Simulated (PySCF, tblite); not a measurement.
Isomers of C6H13NSi2. Computed with GFN2-xTB (tblite): harmonic, unscaled wavenumbers at the GFN2-xTB geometry, gas phase. This tight-binding method is rough: wavenumbers can miss measured ones by several per cent, in bad cases by 10 to 20. Modes of hydrogen on silicon can be 10 to 20 % off. One conformer each.

Electronic energies: PBE0/pcSseg-1 single points on the GFN2-xTB geometries (PySCF, gas phase).

```json
{"SMILES": "C#C[Si@]1(C)C[C@@H](N[SiH3])C1", "electronic energy, lowest = 0 (kcal/mol)": "29.1"}
{"SMILES": "C[SiH2]C[SiH2]/C=C\\CC#N", "electronic energy, lowest = 0 (kcal/mol)": "11.0"}
{"SMILES": "[H]/N=C/C=C1C[SiH2]C[SiH2]C1", "electronic energy, lowest = 0 (kcal/mol)": "0.0"}
{"SMILES": "CC#C[Si@@]1(C[SiH3])CCN1", "electronic energy, lowest = 0 (kcal/mol)": "15.7"}
```

Q: How do GFN2-xTB zero-point energies change the relative energies?

A: 
```csv
SMILES,ZPE (kcal/mol),of it from modes above 1550 cm⁻¹,electronic (kcal/mol),"with ZPE, lowest = 0 (kcal/mol)",lowest mode (cm⁻¹),rings
[H]/N=C/C=C1C[SiH2]C[SiH2]C1,105.3,56.2,0.0,0.0,59,1
C[SiH2]C[SiH2]/C=C\CC#N,103.0,57.1,11.0,8.6,27,0
CC#C[Si@@]1(C[SiH3])CCN1,105.5,56.3,15.7,15.9,19i,1
C#C[Si@]1(C)C[C@@H](N[SiH3])C1,105.3,56.9,29.1,29.1,26,1
```

The zero-point energies span 2.5 kcal/mol, from `C[SiH2]C[SiH2]/C=C\CC#N` to `CC#C[Si@@]1(C[SiH3])CCN1`. Slightly imaginary modes are left out of the zero-point energy: `CC#C[Si@@]1(C[SiH3])CCN1` 19.2i cm⁻¹. The order is unchanged.

Q: And how do the electronic energies of GFN2-xTB itself compare?

A: `[H]/N=C/C=C1C[SiH2]C[SiH2]C1` 0.0; `C[SiH2]C[SiH2]/C=C\CC#N` 20.9; `CC#C[Si@@]1(C[SiH3])CCN1` 14.5; `C#C[Si@]1(C)C[C@@H](N[SiH3])C1` 17.4 kcal/mol, lowest = 0. Against the energies above, taken from the same isomer `[H]/N=C/C=C1C[SiH2]C[SiH2]C1`, the largest difference is 11.7 kcal/mol.

Q: What do entropy and thermal enthalpy add at 298.15 K and 1 bar (rigid rotor, harmonic oscillator, one conformer each)?

A: 
```
                        SMILES  point group  symmetry number  S (cal/(mol K))  H − H(0) (kcal/mol)  ZPE + H − H(0) − TS (kcal/mol)
  [H]/N=C/C=C1C[SiH2]C[SiH2]C1           C1                1            103.1                 7.68                            82.3
       C[SiH2]C[SiH2]/C=C\CC#N           C1                1            120.3                 9.14                            76.3
C#C[Si@]1(C)C[C@@H](N[SiH3])C1           C1                1            115.7                 8.93                            79.8
```

Not tabulated: `CC#C[Si@@]1(C[SiH3])CCN1` (lowest mode only 19i cm⁻¹).

Wall times with 22 atoms in the input: PBE0/pcSseg-1 NMR shielding in PySCF (4 runs), 39 s to 2.6 min each. They ran on one thread of various AMD EPYC, Arm Neoverse and Intel Xeon processors. The times give a sense of scale. The hosts were shared with other jobs, which can slow a run.
